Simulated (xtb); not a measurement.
xtb input (GFN2-xTB):

```bash
xtb mol.xyz --gfn 2 --sp --chrg -1 --uhf 1
```
mol.xyz:
```
3

Cd     0.75928621     0.05687892    -0.07853786
Br    -0.80994822     1.80832068    -1.40510809
Br    -0.23135859    -1.88632606     1.51281715
```

End of the output:

```
         :::::::::::::::::::::::::::::::::::::::::::::::::::::
         ::                     SUMMARY                     ::
         :::::::::::::::::::::::::::::::::::::::::::::::::::::
         :: total energy              -9.068126082079 Eh    ::
         :: gradient norm              0.040609805744 Eh/a0 ::
         :: HOMO-LUMO gap              6.546249285178 eV    ::
         ::.................................................::
         :: SCC energy                -9.069160660314 Eh    ::
         :: -> isotropic ES            0.153167355979 Eh    ::
         :: -> anisotropic ES         -0.001560955759 Eh    ::
         :: -> anisotropic XC         -0.010589284154 Eh    ::
         :: -> dispersion             -0.002242314790 Eh    ::
         :: repulsion energy           0.001034578235 Eh    ::
         :: add. restraining           0.000000000000 Eh    ::
         :: total charge              -1.000000000000 e     ::
         :::::::::::::::::::::::::::::::::::::::::::::::::::::

           -------------------------------------------------
          |                Property Printout                |
           -------------------------------------------------

    * Orbital Energies and Occupations

         #    Occupation            Energy/Eh            Energy/eV
      -------------------------------------------------------------
         1        2.0000           -0.6459534             -17.5773
         2        2.0000           -0.6410851             -17.4448
         3        2.0000           -0.2704469              -7.3592
         4        2.0000           -0.2332614              -6.3474
         5        2.0000           -0.2298080              -6.2534
         6        2.0000           -0.2266014              -6.1661
         7        2.0000           -0.2213595              -6.0235
         8        2.0000           -0.2202052              -5.9921
         9        1.0000           -0.1180255              -3.2116 (HOMO)
        10                          0.1225447               3.3346 (LUMO)
        11                          0.2458392               6.6896
        12                          0.2500925               6.8054
Note: The following floating-point exceptions are signalling: IEEE_DENORMAL
normal termination of xtb
        13                          0.2517807               6.8513
        14                          0.2525532               6.8723
        15                          0.2563997               6.9770
        16                          0.2580801               7.0227
        17                          0.2581169               7.0237
        18                          0.2581708               7.0252
        19                          0.2606808               7.0935
        20                          0.2730150               7.4291
       ...                                ...                  ...
        22                          1.0088183              27.4513
      -------------------------------------------------------------
                  HL-Gap            0.2405702 Eh            6.5462 eV
             Fermi-level           -0.0834279 Eh           -2.2702 eV

     #   Z          covCN         q      C6AA      α(0)
     1  48 Cd       1.513     0.168   199.167    27.089
     2  35 Br       0.756    -0.584   201.314    22.875
     3  35 Br       0.756    -0.584   201.314    22.875

 Mol. C6AA /au·bohr⁶  :       1796.447407
 Mol. C8AA /au·bohr⁸  :     130438.034832
 Mol. α(0) /au        :         72.837929

Wiberg/Mayer (AO) data.
largest (>0.10) Wiberg bond orders for each atom

 ---------------------------------------------------------------------------
     #   Z sym  total        # sym  WBO       # sym  WBO       # sym  WBO
 ---------------------------------------------------------------------------
     1  48 Cd   1.323 --     3 Br   0.662     2 Br   0.662
     2  35 Br   0.733 --     1 Cd   0.662
     3  35 Br   0.733 --     1 Cd   0.662
 ---------------------------------------------------------------------------

Topologies differ in total number of bonds
Writing topology from bond orders to xtbtopo.mol

molecular dipole:
                 x           y           z       tot (Debye)
 q only:        1.389       0.104      -0.144
   full:        1.690       0.127      -0.175       4.331
molecular quadrupole (traceless):
                xx          xy          yy          xz          yz          zz
 q only:       10.425       3.254      -9.225      -2.518      16.867      -1.200
  q+dip:       14.791       4.856     -13.547      -3.675      25.889      -1.245
   full:       14.253       4.964     -13.598      -3.663      27.276      -0.654

           -------------------------------------------------
          | TOTAL ENERGY               -9.068126082079 Eh   |
          | GRADIENT NORM               0.040609805744 Eh/α |
          | HOMO-LUMO GAP               6.546249285178 eV   |
           -------------------------------------------------

------------------------------------------------------------------------
------------------------------------------------------------------------
 total:
 SCF:
```
